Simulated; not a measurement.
Species: No XC. Configuration: [Ne] 3s2 3p1. All-electron calculation, Dirac Kohn-Sham, PBE, spin-unpolarised, spherical densities, finite nucleus; open shells fill j = l - 1/2 first; Fermi nuclear charge, rms radius 5.9 fm (estimated from 0.836 A^(1/3) + 0.57 fm). Program: a radial shooting solver on a logarithmic mesh with Libxc functionals.

Normalised radial functions P(r) = r R(r) (large component), r in bohr:

```
   r/bohr * 2s1/2, o 2p1/2, + 3s1/2 (the largest magnitude, 4.62, reaches the edge; | marks zero, & curves that meet)
0.0009349                             | o  +   *
 0.001287                             |  o +     *
 0.001773                             |  o  +     *
 0.002442                             |   o  +      *
 0.003362                             |     o +      *
  0.00463                             |       &      *
 0.006377                             |      +   o  *
 0.008781                             |    +    *   o
  0.01209                             |+  *              o
  0.01679                       * +   |                      o
  0.02312             *      +        |                         o
  0.03184    *            +           |                          o
  0.04384  *                  +       |                       o
  0.06038        *                    | +             o
  0.08315                 *           |       o     +
   0.1145                         *   |  o               +
   0.1577                            *o             +
   0.2172                             &    +
   0.2991                             &+
   0.4118                             &
```

2s1/2: eigenvalue -38121 eV, 1 radial node at r = 0.0138 bohr, <r> = 0.0473 bohr, 90 % of the charge inside 0.0755 bohr. 2p1/2: eigenvalue -37369 eV, 0 radial nodes, <r> = 0.0376 bohr, 90 % of the charge inside 0.0646 bohr. 3s1/2: eigenvalue -15395.4 eV, 2 radial nodes at r = 0.0128, 0.0569 bohr, <r> = 0.117 bohr, 90 % of the charge inside 0.173 bohr.

Cost: the calculation behind this took 0.05 s on one thread (processor not recorded).
